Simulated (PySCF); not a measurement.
CH₂O₂, charge -1, doublet, geometry from GFN2-xTB (a state made from the parent by changing its charge; the spin is typed, not shown lowest).

Here is a job for PySCF.
```python
from pyscf import gto, scf, cc

mol = gto.Mole()
mol.atom = '''
    O     0.88165186   -0.79800338   -0.04541124
    C    -0.44999146   -0.19581427    0.20339102
    O    -0.57442091    1.06337156   -0.05525830
    H     1.43328073   -0.02488347   -0.20621193
    H    -1.19117966   -0.92317640   -0.20877782
'''
mol.basis = 'def2-svp'
mol.charge = -1
mol.spin = 1
mol.verbose = 4
mol.build()

mf = scf.UHF(mol)
mf.kernel()

mycc = cc.CCSD(mf)
mycc.diis_space = 3
mycc.kernel()
et = mycc.ccsd_t()
print('E(CCSD(T)) = %.10f' % (mycc.e_tot + et))
```

Problem. What is the computed SCF-reference <S^2> (CCSD(T)/def2-SVP (PySCF))?

Solution. 0.761

Problem. What is the computed MP2 correlation energy (CCSD(T)/def2-SVP)?

Solution. -0.5046 Eh

Problem. What nuclear repulsion energy does CCSD(T)/def2-SVP give?

Solution. 66.1123 Eh

Problem. What number of basis functions does CCSD(T)/def2-SVP give?

Solution. 52

Problem. Predict the SCF-reference HOMO energy from CCSD(T)/def2-SVP.

Solution. -0.73 eV

Problem. Give the coupled-cluster correlation energy (without the perturbative part) at the level CCSD(T)/def2-SVP.

Solution. -0.5213 Eh

These values belong to the state on which the SCF converged, which isn't shown to be the lowest.
